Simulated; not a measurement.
Consider the ligand exchange at the Si–C bond: `CC(N)[SiH2]N` + `N[SiH](O)O` → `N[SiH2]O[SiH](N)O` + `CCN`.

Computed with an electronic-structure code on PBE0-D4/def2-TZVP structures; ΔE is electronic, products minus reactants. CCSD(T)/CBS adds triple-zeta CCSD(T) − MP2 to the extrapolated MP2 energy (def2 sets, frozen cores). This one scheme is used for every species. Functionals use def2-TZVPP. One conformer a species, not always the lowest.

`CC(N)[SiH2]N`:

Z-matrix (Å, degrees):
```
C
C 1 1.518
H 1 1.093 2 111.4
H 1 1.093 2 110.8 3 120.7
H 1 1.096 2 111.0 3 -119.6
N 2 1.464 1 109.9 3 -178.2
Si 2 1.887 1 111.4 3 -61.3
H 2 1.103 1 108.2 3 58.2
H 6 1.014 2 110.8 1 -55.1
H 6 1.013 2 110.1 1 -173.7
N 7 1.726 2 109.8 1 -162.0
H 7 1.491 2 110.8 1 80.5
H 7 1.493 2 107.4 1 -38.6
H 11 1.006 7 119.1 2 -136.3
H 11 1.008 7 119.4 2 82.7
```

`N[SiH](O)O`:

Z-matrix (Å, degrees):
```
Si
O 1 1.639
O 1 1.639 2 116.1
N 1 1.714 2 107.1 3 -119.6
H 1 1.475 2 104.4 3 114.2
H 2 0.959 1 117.1 3 74.9
H 3 0.959 1 117.0 2 -75.2
H 4 1.008 1 119.6 2 171.6
H 4 1.008 1 119.6 2 -46.2
```

`N[SiH2]O[SiH](N)O`:

```xyz
14

N     0.911   -0.609   -1.470
Si    0.002   -1.669   -0.453
O    -0.963   -0.788    0.535
Si   -0.997    0.836    0.762
N     0.484    1.227    1.541
O    -1.075    1.666   -0.643
H     1.042   -0.869   -2.435
H     1.745   -0.176   -1.100
H     0.855   -2.522    0.414
H    -0.820   -2.508   -1.358
H    -2.231    1.154    1.508
H     0.740    0.734    2.383
H     0.749    2.198    1.607
H    -0.444    1.326   -1.290
```

`CCN`:

Cartesian coordinates in Å:
```
C -0.785 -0.573 0.455
C -0.109 0.588 -0.259
N 1.315 0.433 -0.509
H -1.851 -0.383 0.608
H -0.332 -0.745 1.436
H -0.689 -1.496 -0.123
H -0.247 1.507 0.320
H -0.600 0.765 -1.221
H 1.485 -0.393 -1.070
H 1.813 0.297 0.363
```

CCSD(T)/CBS gives -141.0 kJ/mol.

**Question.** Another level gave -136.3 kJ/mol. Which?
A. PBE/def2-TZVPP
B. HF/def2-TZVPP
C. MP2/def2-TZVPP
D. PBE0-D4/def2-TZVPP

**Answer.** D. PBE0-D4 -136.3, MP2/def2-TZVPP -141.7, HF/def2-TZVPP -160.7, PBE -129.3 kJ/mol.

Largest T1 diagnostic among the species: 0.011.

From PBE to PBE0 (25 % exact exchange), in def2-TZVPP and without D4, ΔE moves by −5.7 kJ/mol. In def2-TZVPP, CCSD(T) changes the Hartree–Fock value by +18.4 kJ/mol (the triples alone add +2.0 kJ/mol) and MP2 changes it by +19.0 kJ/mol.

CCSD(T)/CBS has its own doubt, a few kJ/mol and more with outer-core shells, so smaller differences from it don't rank the levels.

Wall-clock times of runs on species here (9 to 15 atoms): PBE0-D4/def2-TZVPP single point (4 runs), 1.2 to 3.2 s each on 2 to 4 threads, plus one NVIDIA H100 GPU for one of the runs; CCSD(T)/def2-TZVPP single point (4 runs), 2 s to 12 min each on 2 to 4 threads, plus one NVIDIA H100 GPU for 2 of the runs; PBE0-D4/def2-TZVP relaxation (4 runs), 7.5 to 36 s each on 2 to 4 threads, plus one NVIDIA H100 GPU for one of the runs; PBE0-D4/def2-TZVP vibrational analysis (2 runs), 47 s to 1.7 min each on 2 threads. They ran on AMD EPYC 7R13 or Arm Neoverse V2 (where recorded). Some hosts and some GPUs were shared, so the times are rough. The program was a development build.
